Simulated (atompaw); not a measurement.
**Np (Z = 93): variants of one PAW (atompaw) potential**

Base potential:

neptunium, PAW, made with atompaw 4.2.0.5 (PBEsol, scalar-relativistic). Core [Xe] 4f14 5d10, reference 5f3 6s2 6p6 6d2 7s2 7p0. Waves: 6s (bound); 7s (bound); 6p (bound); 7p (bound, empty); 6d (bound); 6d channel at 1.35 Ry; 5f (bound); 5f channel at -0.25 Ry. Local part: troulliermartins scheme with l = 4 at 0.5 Ry, radius 2.70 bohr. Core correction: smooth core density matched at 2.50 bohr. Augmentation charge: sinc compensation charge, radius 2.60 bohr; PAW radius 2.80 bohr; waves and projectors: bloechl.

All-electron outer shells of the reference configuration (PBEsol, scalar-relativistic, ld1.x):

| shell | level (eV) | outermost node (bohr) | outermost maximum (bohr) |
| --- | --- | --- | --- |
| 5p | -221.97 | 0.40 | 0.69 |
| 5d | -109.04 | 0.42 | 0.78 |
| 6s | -52.91 | 0.76 | 1.31 |
| 6p | -26.16 | 0.87 | 1.56 |
| 5f | -7.50 | 0.43 | 1.00 |
| 7s | -4.71 | 1.69 | 3.29 |
| 6d | -3.09 | 1.04 | 2.24 |
| 7p | -1.19 | 2.12 | 4.68 |

Cutoffs, loose and tight: the cutoffs (Ry, on a coarse ladder) from which the occupation-weighted sum of valence levels, in a spherical-Bessel basis at the reference potential, stays within 10 and 1 mRy of its value at 400 Ry. They see the waves, projectors and local potential, not the compensation charge or the core. A dash means not determined.

A true bound ghost makes a file unfit for plane-wave use even where its test errors are small: the radial tests pick states by their node count and pass the ghost by.

```tsv
change	outcome	cutoff, loose	cutoff, tight	bound ghosts
base	generated	35 Ry	40 Ry	none
all radii scaled by about 0.77 (s 1.88, p 2.16, d 2.16, f 1.26 bohr); local potential troulliermartins scheme with l = 4 at 0.5 Ry, radius 2.08 bohr; augmentation sinc compensation charge, radius 2.00 bohr; PAW radius 2.16 bohr; waves and projectors: bloechl; core correction smooth core density matched at 1.92 bohr	generated	50 Ry	70 Ry	s, d
all radii scaled by about 0.87 (s 2.12, p 2.44, d 2.44, f 1.44 bohr); local potential troulliermartins scheme with l = 4 at 0.5 Ry, radius 2.34 bohr; augmentation sinc compensation charge, radius 2.26 bohr; PAW radius 2.44 bohr; waves and projectors: bloechl; core correction smooth core density matched at 2.18 bohr	generated	45 Ry	55 Ry	none
all radii scaled by about 1.20 (s 2.94, p 3.36, d 3.36, f 1.98 bohr); local potential troulliermartins scheme with l = 4 at 0.5 Ry, radius 3.24 bohr; augmentation sinc compensation charge, radius 3.12 bohr; PAW radius 3.36 bohr; waves and projectors: bloechl; core correction smooth core density matched at 3.00 bohr	generated	25 Ry	30 Ry	none
all radii scaled by about 1.30 (s 3.18, p 3.64, d 3.64, f 2.14 bohr); local potential troulliermartins scheme with l = 4 at 0.5 Ry, radius 3.50 bohr; augmentation sinc compensation charge, radius 3.38 bohr; PAW radius 3.64 bohr; waves and projectors: bloechl; core correction smooth core density matched at 3.24 bohr	generated	18 Ry	25 Ry	none
```

(1) What comes out with this change to the base: all radii scaled by about 0.91 (s 2.24, p 2.54, d 2.54, f 1.50 bohr); local potential troulliermartins scheme with l = 4 at 0.5 Ry, radius 2.46 bohr; augmentation sinc compensation charge, radius 2.36 bohr; PAW radius 2.54 bohr; waves and projectors: bloechl; core correction smooth core density matched at 2.28 bohr?

(2) What comes out with this change to the base: all radii scaled by about 1.10 (s 2.70, p 3.08, d 3.08, f 1.82 bohr); local potential troulliermartins scheme with l = 4 at 0.5 Ry, radius 2.96 bohr; augmentation sinc compensation charge, radius 2.86 bohr; PAW radius 3.08 bohr; waves and projectors: bloechl; core correction smooth core density matched at 2.74 bohr?

Results:

(1) outcome: generated; cutoff, loose: 40 Ry; cutoff, tight: 50 Ry; bound ghosts: none.

(2) outcome: generated; cutoff, loose: 30 Ry; cutoff, tight: 35 Ry; bound ghosts: none.

Reading the sweep of the scale of all radii (base = 1) (base included, trends over the rows without a ghost): The loose cutoff falls from 45 Ry at 0.87 to 18 Ry at 1.3. A larger radius leaves more room for a smooth pseudo-wave, so fewer plane waves are needed; a smaller one forces it to follow the all-electron wave where it bends sharply. Bound ghosts are found at 0.77.

Run times: 7 timed runs behind this took 10 s of wall time each, on one thread (processor not recorded).
